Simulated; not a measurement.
Input:

Input:
```yaml
crystal:
  periodic: [false, false, false]
  atoms:
    - {symbol: Sn, position_ang: [0.00019442, -0.00062559, -0.09401605]}
    - {symbol: H, position_ang: [0.38164480, 0.04040989, 2.35103559]}
    - {symbol: H, position_ang: [-0.39136591, -0.00913060, 2.34976667]}
basis:
  gaussian:
    orbitals: def2-SVPD
total_charge: 2
magnetization: {spin_polarized: true, initial_magnetization: 2}
correlation: {method: ccsd_t, electrons: outside_noble_gas}
```

Q: Which total energy does the run end on?

A: -213.58662 Eh (CCSD(T)/def2-SVPD). The basis has 48 functions.

This state (charge 2, triplet) is run at the relaxed geometry of the species with charge 2 and multiplicity 1, and is a spin state other than that species' own.
